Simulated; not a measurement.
# Nudged elastic band run: CH6ClNOSi

The input (input.yaml):

```yaml
crystal:
  periodic: [false, false, false]
  atoms:
    - { symbol: "N", position_ang: [-1.398878, -0.247985, -0.48363] }
    - { symbol: Si, position_ang: [0.303303, -0.085163, -0.924847] }
    - { symbol: C, position_ang: [1.022622, 0.175623, 0.83043] }
    - { symbol: O, position_ang: [0.418238, -0.671815, 1.721096] }
    - { symbol: Cl, position_ang: [0.599809, 2.004475, 1.218837] }
    - { symbol: H, position_ang: [-1.893933, 0.624557, -0.298391] }
    - { symbol: H, position_ang: [-1.978649, -0.831461, -1.084051] }
    - { symbol: H, position_ang: [0.71841, -1.409672, -1.481717] }
    - { symbol: H, position_ang: [0.670306, 1.020416, -1.857238] }
    - { symbol: H, position_ang: [2.108627, 0.145805, 0.976902] }
    - { symbol: H, position_ang: [-0.504555, -0.781678, 1.40331] }
basis:
  gaussian: { orbitals: cc-pVDZ }
hamiltonian:
  xc: b3lyp
  dispersion: d4
neb:
  order_check: false
  images: 7
  f_tol: 0.05
  max_iterations: 60
  final_atoms:
    - { symbol: "N", position_ang: [-1.21733139, -0.26541877, -0.2793728] }
    - { symbol: Si, position_ang: [0.37855183, -0.01241254, -1.11281896] }
    - { symbol: C, position_ang: [1.52516051, 0.32668505, 0.39383418] }
    - { symbol: O, position_ang: [0.67296308, -0.66251484, 1.41434714] }
    - { symbol: Cl, position_ang: [0.81717461, 2.01990352, 0.94234128] }
    - { symbol: H, position_ang: [-1.7510068, 0.59347294, -0.13438365] }
    - { symbol: H, position_ang: [-1.84242303, -0.96523192, -0.68018679] }
    - { symbol: H, position_ang: [0.6594939, -1.32948324, -1.76631364] }
    - { symbol: H, position_ang: [0.37449552, 1.08543857, -2.12136928] }
    - { symbol: H, position_ang: [0.75968235, -0.2500866, 2.29104332] }
    - { symbol: H, position_ang: [-0.31146057, -0.59725018, 1.07358021] }
  initial_path:
    images:
      - { positions_ang: [[-1.398878, -0.247985, -0.48363], [0.303303, -0.085163, -0.924847], [1.022622, 0.175623, 0.83043], [0.418238, -0.671815, 1.721096], [0.599809, 2.004475, 1.218837], [-1.893933, 0.624557, -0.298391], [-1.978649, -0.831461, -1.084051], [0.71841, -1.409672, -1.481717], [0.670306, 1.020416, -1.857238], [2.108627, 0.145805, 0.976902], [-0.504555, -0.781678, 1.40331]] }
      - { positions_ang: [[-1.42479241, -0.20091814, -0.55497426], [0.26269346, -0.02989873, -0.92530662], [1.01635703, 0.18660919, 0.80275913], [0.48057287, -0.67266877, 1.72566789], [0.65412713, 1.96585989, 1.26234969], [-1.91086699, 0.46331758, -0.65241079], [-1.91837377, -0.85378978, -0.90431659], [0.68491961, -1.31885115, -1.53520531], [0.60195578, 1.09996058, -1.82854812], [2.03089476, -0.05637623, 1.02269906], [-0.41218746, -0.64014244, 1.60798692]] }
      - { positions_ang: [[-1.45070683, -0.15385129, -0.62631853], [0.22208392, 0.02536554, -0.92576624], [1.01009206, 0.19759538, 0.77508826], [0.54290775, -0.67352253, 1.73023978], [0.70844525, 1.92724478, 1.30586238], [-1.92780098, 0.30207816, -1.00643057], [-1.85809854, -0.87611856, -0.72458218], [0.65142921, -1.22803031, -1.58869362], [0.53360555, 1.17950515, -1.79985824], [1.95316251, -0.25855745, 1.06849612], [-0.31981991, -0.49860687, 1.81266384]] }
      - { positions_ang: [[-1.47662124, -0.10678443, -0.69766279], [0.18147439, 0.08062982, -0.92622586], [1.0038271, 0.20858157, 0.74741739], [0.60524262, -0.6743763, 1.73481168], [0.76276338, 1.88862967, 1.34937507], [-1.94473498, 0.14083874, -1.36045036], [-1.79782331, -0.89844734, -0.54484777], [0.61793882, -1.13720946, -1.64218193], [0.46525533, 1.25904973, -1.77116837], [1.87543027, -0.46073868, 1.11429318], [-0.22745237, -0.35707131, 2.01734075]] }
      - { positions_ang: [[-1.50253566, -0.05971757, -0.76900706], [0.14086485, 0.13589409, -0.92668548], [0.99756213, 0.21956775, 0.71974652], [0.66757749, -0.67523007, 1.73938357], [0.81708151, 1.85001456, 1.39288776], [-1.96166897, -0.02040068, -1.71447014], [-1.73754808, -0.92077612, -0.36511337], [0.58444843, -1.04638862, -1.69567024], [0.39690511, 1.33859431, -1.74247849], [1.79769803, -0.6629199, 1.16009024], [-0.13508483, -0.21553575, 2.22201767]] }
      - { positions_ang: [[-1.43123459, -0.11114287, -0.64659849], [0.20028659, 0.09881743, -0.97321885], [1.12946172, 0.24634708, 0.63826844], [0.66892389, -0.67205126, 1.65812446], [0.81710478, 1.8924868, 1.28025114], [-1.90900342, 0.13306772, -1.31944852], [-1.76376682, -0.93189007, -0.44388172], [0.60320979, -1.11716227, -1.71333109], [0.39130271, 1.27530537, -1.83720119], [1.53819411, -0.55971158, 1.44282851], [-0.17917876, -0.31096436, 1.93490831]] }
      - { positions_ang: [[-1.35993353, -0.16256817, -0.52418993], [0.25970834, 0.06174078, -1.01975222], [1.26136132, 0.2731264, 0.55679035], [0.67027029, -0.66887245, 1.57686535], [0.81712806, 1.93495904, 1.16761452], [-1.85633788, 0.28653613, -0.9244269], [-1.78998556, -0.94300402, -0.52265008], [0.62197116, -1.18793593, -1.73099194], [0.38570031, 1.21201644, -1.93192388], [1.27869019, -0.45650325, 1.72556678], [-0.2232727, -0.40639296, 1.64779894]] }
      - { positions_ang: [[-1.28863246, -0.21399347, -0.40178136], [0.31913008, 0.02466412, -1.06628559], [1.39326092, 0.29990573, 0.47531226], [0.67161668, -0.66569364, 1.49560625], [0.81715133, 1.97743128, 1.0549779], [-1.80367234, 0.44000454, -0.52940527], [-1.8162043, -0.95411797, -0.60141843], [0.64073253, -1.25870958, -1.74865279], [0.38009792, 1.1487275, -2.02664658], [1.01918627, -0.35329492, 2.00830505], [-0.26736664, -0.50182157, 1.36068958]] }
      - { positions_ang: [[-1.21733139, -0.26541877, -0.2793728], [0.37855183, -0.01241254, -1.11281896], [1.52516051, 0.32668505, 0.39383418], [0.67296308, -0.66251484, 1.41434714], [0.81717461, 2.01990352, 0.94234128], [-1.7510068, 0.59347294, -0.13438365], [-1.84242303, -0.96523192, -0.68018679], [0.6594939, -1.32948324, -1.76631364], [0.37449552, 1.08543857, -2.12136928], [0.75968235, -0.2500866, 2.29104332], [-0.31146057, -0.59725018, 1.07358021]] }
```

Launched with:

```bash
$ dft run input.yaml --threads 2 --pin off --max-ram 3072MiB --backend cpu --events-out ev --progress --plain --runs-dir out
```

Output, in part (warnings, iteration lines, the closing report on the highest movable image, with atoms numbered from 0):

```
NEB end point (image 0): max|allowed force component| = 1.895e-2 eV/Å (the criterion of neb.relax_end_points is 1.000e-2)
NEB end point (image 8): max|allowed force component| = 9.725e-3 eV/Å (the criterion of neb.relax_end_points is 1.000e-2)
NEB iter   1: max|band force component| = 4.662e1 eV/Å  barrier→ = 13.4968 eV  barrier← = 10.3703 eV  Δτ_max = 0.2000 Å  (242 SCF iters)
NEB iter   2: max|band force component| = 5.319e0 eV/Å  barrier→ = 4.4255 eV  barrier← = 1.2990 eV  Δτ_max = 0.2000 Å  (215 SCF iters)
NEB iter   3: max|band force component| = 3.701e0 eV/Å  barrier→ = 4.0156 eV  barrier← = 0.8891 eV  Δτ_max = 0.1957 Å  (202 SCF iters)
NEB iter   4: max|band force component| = 2.722e0 eV/Å  barrier→ = 3.7843 eV  barrier← = 0.6578 eV  Δτ_max = 0.2000 Å  (201 SCF iters)
NEB iter   5: max|band force component| = 1.231e0 eV/Å  barrier→ = 3.5521 eV  barrier← = 0.4256 eV  Δτ_max = 0.1974 Å  (197 SCF iters)
NEB iter   6: max|band force component| = 1.388e0 eV/Å  barrier→ = 3.4527 eV  barrier← = 0.3262 eV  Δτ_max = 0.1990 Å  (195 SCF iters)
NEB iter   7: max|band force component| = 1.639e0 eV/Å  barrier→ = 3.4692 eV  barrier← = 0.3427 eV  Δτ_max = 0.1997 Å  (196 SCF iters)
NEB iter   8: max|band force component| = 1.827e0 eV/Å  barrier→ = 3.7332 eV  barrier← = 0.6068 eV  Δτ_max = 0.2000 Å  (197 SCF iters)
NEB iter   9: max|band force component| = 1.589e0 eV/Å  barrier→ = 3.9065 eV  barrier← = 0.7800 eV  Δτ_max = 0.1990 Å  (205 SCF iters)
NEB iter  10: max|band force component| = 6.932e0 eV/Å  barrier→ = 4.4834 eV  barrier← = 1.3569 eV  Δτ_max = 0.1005 Å  (216 SCF iters)
NEB iter  11: max|band force component| = 1.579e0 eV/Å  barrier→ = 3.7316 eV  barrier← = 0.6052 eV  Δτ_max = 0.1989 Å  (211 SCF iters)
NEB iter  12: max|band force component| = 1.102e0 eV/Å  barrier→ = 3.7973 eV  barrier← = 0.6708 eV  Δτ_max = 0.1004 Å  (212 SCF iters)
NEB iter  13: max|band force component| = 1.149e0 eV/Å  barrier→ = 3.6981 eV  barrier← = 0.5716 eV  Δτ_max = 0.0500 Å  (211 SCF iters)
NEB iter  14: max|band force component| = 5.102e-1 eV/Å  barrier→ = 3.6169 eV  barrier← = 0.4905 eV  Δτ_max = 0.1002 Å  (209 SCF iters)
NEB iter  15: max|band force component| = 6.030e-1 eV/Å  barrier→ = 3.5476 eV  barrier← = 0.4211 eV  Δτ_max = 0.0500 Å  (211 SCF iters)
NEB iter  16: max|band force component| = 2.938e-1 eV/Å  barrier→ = 3.5127 eV  barrier← = 0.3862 eV  CI = image 4  Δτ_max = 0.1000 Å  (208 SCF iters)
NEB iter  17: max|band force component| = 5.429e-1 eV/Å  barrier→ = 3.5360 eV  barrier← = 0.4095 eV  CI = image 4  Δτ_max = 0.1002 Å  (214 SCF iters)
NEB iter  18: max|band force component| = 5.193e-1 eV/Å  barrier→ = 3.5413 eV  barrier← = 0.4148 eV  CI = image 4  Δτ_max = 0.1000 Å  (206 SCF iters)
NEB iter  19: max|band force component| = 4.804e-1 eV/Å  barrier→ = 3.5379 eV  barrier← = 0.4114 eV  CI = image 4  Δτ_max = 0.2000 Å  (205 SCF iters)
NEB iter  20: max|band force component| = 1.681e0 eV/Å  barrier→ = 3.5400 eV  barrier← = 0.4135 eV  CI = image 4  Δτ_max = 0.1002 Å  (203 SCF iters)
NEB iter  21: max|band force component| = 4.361e-1 eV/Å  barrier→ = 3.5441 eV  barrier← = 0.4176 eV  CI = image 4  Δτ_max = 0.1656 Å  (208 SCF iters)
NEB iter  22: max|band force component| = 2.970e-1 eV/Å  barrier→ = 3.5571 eV  barrier← = 0.4306 eV  CI = image 4  Δτ_max = 0.0882 Å  (206 SCF iters)
NEB iter  23: max|band force component| = 2.917e-1 eV/Å  barrier→ = 3.5657 eV  barrier← = 0.4392 eV  CI = image 4  Δτ_max = 0.1708 Å  (201 SCF iters)
NEB iter  24: max|band force component| = 3.589e-1 eV/Å  barrier→ = 3.5956 eV  barrier← = 0.4691 eV  CI = image 4  Δτ_max = 0.0850 Å  (201 SCF iters)
NEB iter  25: max|band force component| = 2.474e-1 eV/Å  barrier→ = 3.5861 eV  barrier← = 0.4596 eV  CI = image 4  Δτ_max = 0.0851 Å  (205 SCF iters)
NEB iter  26: max|band force component| = 1.943e-1 eV/Å  barrier→ = 3.5742 eV  barrier← = 0.4477 eV  CI = image 4  Δτ_max = 0.0775 Å  (206 SCF iters)
NEB iter  27: max|band force component| = 9.829e-2 eV/Å  barrier→ = 3.5686 eV  barrier← = 0.4421 eV  CI = image 4  Δτ_max = 0.0297 Å  (204 SCF iters)
NEB iter  28: max|band force component| = 5.654e-2 eV/Å  barrier→ = 3.5676 eV  barrier← = 0.4411 eV  CI = image 4  Δτ_max = 0.0146 Å  (197 SCF iters)
NEB iter  29: max|band force component| = 3.202e-2 eV/Å  barrier→ = 3.5673 eV  barrier← = 0.4408 eV  CI = image 4  Δτ_max = 0.0000 Å  (362 SCF iters)
Total energy: -25070.63163556 eV, -921.3287191222 hartree
Atom 0 at    -1.540644    -0.075553    -0.758989 Å, force    -0.005548    -0.003141     0.010407 eV/Å
Atom 1 at     0.184034    -0.034992    -1.022751 Å, force     0.022321     0.016041     0.024353 eV/Å
Atom 2 at     1.134971     0.564880     0.519951 Å, force    -0.009067    -0.023530    -0.029590 eV/Å
Atom 3 at     0.792605    -1.025379     1.654099 Å, force    -0.014862    -0.012087    -0.004743 eV/Å
Atom 4 at     0.317124     1.926378     1.294607 Å, force    -0.005328     0.004234     0.004637 eV/Å
Atom 5 at    -2.052820     0.803086    -0.768954 Å, force     0.001067     0.001905    -0.004486 eV/Å
Atom 6 at    -2.067399    -0.786543    -1.260448 Å, force    -0.000292    -0.001460    -0.002368 eV/Å
Atom 7 at     0.632986    -1.417718    -1.346901 Å, force     0.000668    -0.001942    -0.001641 eV/Å
Atom 8 at     0.646463     0.919790    -2.089456 Å, force    -0.001708     0.000841     0.000467 eV/Å
Atom 9 at     1.649327    -0.343529     1.385741 Å, force     0.008238     0.011127     0.002082 eV/Å
Atom 10 at     0.368652    -0.587316     2.413803 Å, force     0.004511     0.008012     0.000882 eV/Å
Dipole moment:    -0.380971     0.036579    -0.042958 e Å
```

The run converged. Neighbouring images differ by up to 2.3 eV, so the band resolves the path poorly. A vibrational analysis at the climbing image gives one clearly imaginary mode, 1031i cm⁻¹: a first-order saddle point. The orbitals stay closed-shell, which can raise the energy where a bond breaks towards radicals; this wasn't checked here.

Final band (atoms are numbered from 1 in the order of the input):

| image | path coordinate (Å) | energy (eV) | C3–H10 (Å) | O4–H10 (Å) |
| --- | --- | --- | --- | --- |
| 0 | 0.00 | 0.00 | 1.10 | 2.02 |
| 1 | 0.71 | 0.07 | 1.10 | 2.00 |
| 2 | 1.41 | 0.33 | 1.10 | 2.01 |
| 3 | 2.12 | 1.31 | 1.08 | 1.73 |
| 4 | 2.82 | 3.57 | 1.36 | 1.13 |
| 5 | 3.61 | 3.40 | 2.14 | 0.97 |
| 6 | 4.39 | 3.35 | 2.21 | 0.97 |
| 7 | 5.17 | 3.23 | 2.19 | 0.97 |
| 8 | 5.96 | 3.13 | 2.13 | 0.97 |

The run took 6 min on 2 threads of Intel(R) Xeon(R) 6975P-C (Granite Rapids), on a shared host, peak memory 0.29 GiB.
